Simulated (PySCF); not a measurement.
Dipole response of Ra (radium, neutral)

[Rn] 7s2, closed-shell 1S. All numbers are calculated (PySCF 2.14, the spin-free X2C one-electron Hamiltonian (Gaussian nucleus), in aug-cc-pVTZ-X2C (10s9p7d4f, 100 functions)). Coupled (time-dependent) response in atomic units; α is the mean over directions.

```json
{"method": "PBE0", "mean α (bohr³)": "258.0", "C₆ (like pair)": "5237", "S(−4)": "27230"}
```

S(−4) is the Cauchy moment in α(ω) = α(0) + S(−4) ω² + …

Reference α: 246 ± 4 bohr³ (recommended; Schwerdtfeger and Nagle, table of static dipole polarizabilities (2023 update)).

α(iu) at PBE0:

| u (hartree) | α(iu) (bohr³) |
| --- | --- |
| 0 | 258.0 |
| 0.0500 | 204.9 |
| 0.100 | 129.7 |
| 0.200 | 58.34 |
| 0.300 | 34.49 |
| 0.500 | 18.33 |
| 0.750 | 11.18 |
| 1.00 | 7.708 |
| 1.50 | 4.376 |
| 2.00 | 2.856 |
| 3.00 | 1.523 |
| 5.00 | 0.6505 |

A single London oscillator, α(iu) = α/(1 + u²/ω²), gives C₆ = (3/4) ω α². Matching the computed C₆ needs ω = 4 × 5237 / (3 × 258.0²) = 0.105 hartree.

Spin-orbit coupling, which splits the p, d and f shells strongly at this Z, is absent.
